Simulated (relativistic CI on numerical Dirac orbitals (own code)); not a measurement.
# One change at a time: Am⁶⁸⁺

Base calculation: Dirac-Coulomb-Breit CI, separate exchange-only KLI orbitals for each configuration, model QED (radiative potential, 1s self-energy scaled to tabulated hydrogen-like ionisation energies), unscaled Slater integrals.

Configuration list (outside the closed core [Ne]): 3s²3p⁶3d⁹, 3s²3p⁵3d¹⁰, 3s3p⁶3d¹⁰, 3s²3p⁶3d⁸4s, 3s²3p⁶3d⁸4p, 3s²3p⁴3d¹⁰4s, 3s²3p⁶3d⁸4d, 3s²3p⁵3d⁹4s, 3s²3p⁴3d¹⁰4p, 3s²3p⁶3d⁸4f, 3s²3p⁴3d¹⁰4d, 3s²3p⁵3d⁹4p, 3s²3p⁶3d⁷4s², 3s3p⁵3d¹⁰4s, 3s²3p⁵3d⁹4d, 3s²3p⁶3d⁷4s4p. Levels of other configurations are missing.

The lowest level and the first level of each name with at least 55 % of one term (blank where a level has no safe partner in the second run):

```
             Level  Base (eV)  Shift (eV)
   3s²3p⁶3d⁹ ²D5/2       0.00        0.00
   3s²3p⁶3d⁹ ²D3/2     220.71       +3.68
 3s²3p⁵3d¹⁰ ²P°3/2     760.53       +6.07
 3s²3p⁵3d¹⁰ ²P°1/2    1862.65      +16.97
   3s3p⁶3d¹⁰ ²S1/2    2228.56       +6.96
 3s²3p⁶3d⁸4s ⁴F9/2    2946.96       +2.73
 3s²3p⁶3d⁸4s ²F7/2    2951.45       +2.44
 3s²3p⁶3d⁸4s ²S1/2    2991.22       -1.16
3s²3p⁶3d⁸4p ²P°1/2    3141.39       -4.50
 3s²3p⁶3d⁸4s ⁴F7/2    3167.11       +5.99
 3s²3p⁶3d⁸4s ⁴F5/2    3168.45       +5.68
 3s²3p⁶3d⁸4s ²G9/2    3186.61       +7.69
 3s²3p⁶3d⁸4s ²G7/2    3187.87       +7.30
 3s²3p⁶3d⁸4s ²P1/2    3191.69       +3.65
```

At this charge energies of transitions that change n are usually good to better than 1 %, and those within a shell (Δn = 0) to a few per cent.

Task: One thing was changed in a second run, which moved the levels as shown. Which?
A. configuration mixing switched off
B. Breit term removed
C. QED terms removed

Result: B. Breit term removed. The Breit term mainly narrows fine-structure intervals, so removing it widens them.

LS names give the leading component of a level, which can be under half, so a name can repeat, a term be missing and a line seem to break the LS rules.

Cost: of two timed runs behind this, the shorter took 0.59 s of wall time and the longer 0.88 s, on one thread (processor not recorded).
